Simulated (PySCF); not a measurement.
Cartesian coordinates in Å; atom numbers follow the order of the lines, from 1:
```xyz
14

C     3.1660   -0.2784   -0.1596
C     1.9497   -0.7714   -0.4366
C     0.7711   -0.0980   -0.0536
C     0.1220    0.9583    0.5502
F     0.1789    2.0736    1.1894
C    -0.6554   -0.0416   -0.0248
O    -1.7499   -0.5740   -0.3289
C    -3.0009    0.0468    0.0199
H     3.3017    0.6532    0.3678
H     4.0578   -0.8040   -0.4587
H     1.8198   -1.7049   -0.9671
H    -3.5029    0.3239   -0.9082
H    -2.8617    0.9228    0.6527
H    -3.5969   -0.7067    0.5352
```

Total charge +1.

Geometry: GFN2-xTB; GIAO shifts from PySCF 2.14.0 with density-fitted response routines, gas phase, non-relativistic, averaged over equivalent atoms.

At PBE0/pcSseg-1 (166 basis functions, 17 s wall time on 1 thread of an AMD EPYC 7B13, shared host):
```csv
atoms,δ (ppm)
C1,175.6
C4,152.3
C6,151.9
C3,143.3
C2,118.3
C8,72.6
F5,-88.1
O7,160.3
H10,8.16
H9,8.00
H11,7.10
H12/H13/H14,5.12
```

References, each an isolated molecule treated in the same way: ¹³C (186.93 ppm) and ¹H (31.72 ppm) against TMS; ¹⁹F (170.95 ppm) vs CFCl3; H2O for ¹⁷O (336.08 ppm).

Question: What do these become at PBE0/IGLO-II?

Answer: 
| atoms | δ at PBE0/IGLO-II | change |
| --- | --- | --- |
| C1 | 173.5 | -2.1 |
| C4 | 149.7 | -2.6 |
| C6 | 149.5 | -2.4 |
| C3 | 142.2 | -1.1 |
| C2 | 117.2 | -1.1 |
| C8 | 71.9 | -0.7 |
| F5 | -83.0 | +5.1 |
| O7 | 156.5 | -3.8 |
| H10 | 8.02 | -0.14 |
| H9 | 7.89 | -0.11 |
| H11 | 7.06 | -0.04 |
| H12/H13/H14 | 4.98 | -0.14 |

Scale: ¹³C (σref 189.02) and ¹H (σref 32.10) against TMS; ¹⁹F (σref 180.63) vs CFCl3; ¹⁷O (σref 336.11) against H2O (reference shieldings calculated alike).

The largest change is at F5 (fluorine on an unsaturated ring). Cost: 212 basis functions, 21 s wall time on 1 thread of an AMD EPYC 7B13, shared host. The order of the carbon signals is the same at both levels.

Unscaled 19F shifts against computed CFCl3 carry errors that often reach 10 to 50 ppm. Experimental scales use liquid or dissolved standards, which lie at an offset from isolated H2O (liquid H2O: subtract about 36 ppm).
